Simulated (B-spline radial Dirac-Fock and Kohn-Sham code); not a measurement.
## X-ray form factors of mendelevium in several charge states

Level of theory: configuration-average Dirac-Fock orbitals; a radial atomic solver.

Configurations: Md⁶¹⁺ [Kr] 4d4; Md⁶⁵⁺ [Ar] 3d10 4s2 4p6; Md⁶⁶⁺ [Ar] 3d10 4s2 4p5; Md⁶⁸⁺ [Ar] 3d10 4s2 4p3; Md⁷⁰⁺ [Ar] 3d10 4s2 4p1. The first column is f₀ of Md⁶¹⁺, the others are differences from it.

| s (Å⁻¹) | Md⁶¹⁺ | Δ Md⁶⁵⁺ | Δ Md⁶⁶⁺ | Δ Md⁶⁸⁺ | Δ Md⁷⁰⁺ |
| --- | --- | --- | --- | --- | --- |
| 0 | 40.000 | -4.000 | -5.000 | -7.000 | -9.000 |
| 0.1 | 39.903 | -3.974 | -4.968 | -6.956 | -8.944 |
| 0.2 | 39.613 | -3.897 | -4.872 | -6.824 | -8.777 |
| 0.3 | 39.139 | -3.771 | -4.716 | -6.609 | -8.504 |
| 0.4 | 38.490 | -3.600 | -4.504 | -6.317 | -8.135 |
| 0.5 | 37.684 | -3.390 | -4.244 | -5.958 | -7.680 |
| 0.7 | 35.672 | -2.881 | -3.612 | -5.084 | -6.569 |
| 0.9 | 33.276 | -2.302 | -2.892 | -4.085 | -5.297 |
| 1.1 | 30.681 | -1.716 | -2.160 | -3.066 | -3.994 |
| 1.4 | 26.782 | -0.934 | -1.181 | -1.693 | -2.227 |

Values without a named source are computed, but for edge energies of neutral atoms, which are taken from tables.
